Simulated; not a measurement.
## Reading a saddle point

A first-order saddle point of BAsH6SO2, singlet, PBE0-D4/def2-TZVP, with one imaginary mode of 828i cm⁻¹:

B1  (0.208, -0.492, -0.387)
S2  (-0.023, 1.528, -1.175)
O3  (-0.834, -1.286, -0.806)
O4  (1.519, -0.883, -0.581)
H5  (-0.140, 0.770, 0.312)
As6  (-0.187, -0.339, 1.871)
H7  (-1.343, 1.354, -1.329)
H8  (-0.586, -1.797, -1.583)
H9  (2.174, -0.186, -0.554)
H10  (0.678, 0.850, 2.272)
H11  (-1.466, 0.481, 1.962)
(Å)

Computed with an electronic-structure code (basis: def2-TZVPP and def2-QZVPP); correlated methods freeze the cores. Filled d shells of the heavier atoms are correlated. The def2 sets are not built for correlating such inner shells, so the correlated values are less sure here. Extrapolation: Hartree–Fock as exp(−7.88 √X), correlation as X^−2.97.

Which contacts change along the imaginary mode, and what lies on either side? (Judge from chemistry; the calculation decides.)

By the calculation: The step is BH₃SO₂ ([OH][B]([OH])[SH]) + AsH₃ → BAsH₄O₂ ([OH][B]([OH])[AsH2]) + H₂S, with the molecules in contact on both sides. Shortening one way: B1–As6, S2–H5; lengthening the same way: B1–S2, H5–As6.
```
  pair  one side (Å)  saddle (Å)  other side (Å)
B1–As6          3.90        2.30            2.05
 S2–H5          6.00        1.67            1.34
 B1–S2          1.83        2.18            4.37
H5–As6          1.52        1.91            4.67
```

Which side is lower, and how far does the saddle lie above each? (An estimate is asked for; the value comes from the calculation.)

Computed: The side with B1–S2, H5–As6 short is lower by 12.19 kcal/mol; the saddle lies 51.53 kcal/mol above it and 39.35 kcal/mol above the other (CCSD(T) at an estimated basis limit (MP2 extrapolated from triple and quadruple zeta, plus CCSD(T) − MP2 in triple zeta); electronic energies).

No T1 diagnostic of these runs exceeds 0.013.

Labels in which every atom is bracketed show which atoms are joined, not bond orders.

For scale, one of the runs: CCSD(T)/def2-TZVPP, 267 basis functions, launched by `dft run in.yaml --threads 8 --pin off --events-out ev --progress --plain --max-ram 19148MiB`. Time: 3.6 min of wall clock on 8 CPU threads of an Arm Neoverse V1; the host was shared. Peak host memory: 7 GiB.
